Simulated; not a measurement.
The cluster Si3C5. Total charge 0; quintet. Geometry PBE-D4/def2-SVP; atoms count from 1.

```xyz
8

Si    0.990   -0.722    2.054
Si   -1.331    0.115    1.731
Si   -0.584   -0.494   -2.656
C     0.644    0.687    0.824
C     1.066   -0.567    0.116
C    -0.591    0.497   -1.127
C     0.354   -0.650   -1.095
C    -0.549    1.134    0.152
```

At PBE0-D4/def2-TZVP a singlet of charge 0 lies 3.94 eV below the quintet, each at its own geometry. The structure comes from a short search, and lower isomers may exist.

Q: Estimate the Mulliken populations from the PBE0/def2-TZVP orbitals of the program.

A: 
```json
{"atom": "Si1", "charge (e)": "0.11", "spin (α − β)": "0.45"}
{"atom": "Si2", "charge (e)": "-0.01", "spin (α − β)": "1.14"}
{"atom": "Si3", "charge (e)": "0.25", "spin (α − β)": "0.19"}
{"atom": "C4", "charge (e)": "0.02", "spin (α − β)": "0.28"}
{"atom": "C5", "charge (e)": "-0.15", "spin (α − β)": "0.74"}
{"atom": "C6", "charge (e)": "-0.06", "spin (α − β)": "0.30"}
{"atom": "C7", "charge (e)": "-0.05", "spin (α − β)": "0.19"}
{"atom": "C8", "charge (e)": "-0.11", "spin (α − β)": "0.71"}
```
Mulliken values depend strongly on the basis.

Q: Where does the spin sit?

A: Summed by element: Si 1.78, C 2.22, of 4 unpaired in all. Largest on single atoms: Si2 1.14, C5 0.74, C8 0.71.

Q: And the Mayer bond orders between heavy atoms (over 0.3)?

A: Si1–Si2 0.86 (2.49 Å); Si1–C4 0.85 (1.90 Å); Si1–C5 0.81 (1.95 Å); Si2–C4 0.37 (2.25 Å); Si2–C8 0.69 (2.04 Å); Si3–C6 1.13 (1.82 Å); Si3–C7 1.09 (1.83 Å); C4–C5 0.98 (1.50 Å); C4–C8 1.14 (1.44 Å); C5–C7 1.29 (1.41 Å); C6–C7 1.00 (1.49 Å); C6–C8 1.22 (1.43 Å).
